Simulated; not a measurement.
CH7AlO3Si, SMILES `C[O][Al]([OH])[O][SiH3]`, relaxed with RKS PBE-D4/def2-SVP in the Gaussian-basis code of the program from a rough embedded geometry. The force threshold is 0.03 eV/Å; the program also tests the step.

Charge 0, multiplicity 1.

Start:

```xyz
13

C    -1.411    1.317   -0.922
O    -1.779   -0.094   -0.995
Al   -0.765   -1.056    0.215
O    -1.236   -1.298    1.937
O     0.868   -1.774   -0.315
Si    2.070   -0.625    0.047
H    -2.084    1.822   -1.627
H    -1.607    1.658    0.106
H    -0.395    1.443   -1.273
H    -0.934   -0.515    2.398
H     1.886    0.597   -0.798
H     2.043   -0.267    1.463
H     3.346   -1.207   -0.236
```

```csv
step,energy (eV),largest force (eV/Å),largest move (Å)
1,-21744.2366,2.178,0.000
2,-21744.7658,1.326,0.197
3,-21745.0072,1.472,0.194
4,-21745.1541,0.823,0.200
5,-21745.2764,0.468,0.200
6,-21745.3584,0.538,0.200
7,-21745.4460,0.523,0.200
8,-21745.5220,0.360,0.200
9,-21745.5689,0.311,0.200
10,-21745.6014,0.067,0.200
11 (rejected),-21745.5649,0.634,0.200
13,-21745.6149,0.082,0.096
15,-21745.6183,0.039,0.073
17 (rejected),-21745.6194,0.149,0.092
19,-21745.6212,0.067,0.023
21,-21745.6226,0.071,0.071
23,-21745.6248,0.046,0.044
25 (rejected),-21745.6247,0.046,0.013
27,-21745.6257,0.092,0.086
29,-21745.6261,0.021,0.023
31,-21745.6266,0.023,0.011
```

End:

```xyz
13

C    -1.845    1.463   -1.030
O    -1.848    0.459   -0.047
Al   -0.648   -0.528    0.655
O    -1.079   -1.662    1.858
O     0.980   -0.398    0.174
Si    2.616   -0.659    0.075
H    -2.506    1.180   -1.881
H    -2.238    2.419   -0.613
H    -0.831    1.670   -1.446
H    -2.002   -1.741    2.148
H     3.217    0.304   -0.916
H     3.277   -0.443    1.412
H     2.907   -2.064   -0.387
```

Run time 63 s (2 threads of an AMD EPYC 7R13 on a shared host); peak host memory 0.2 GiB.
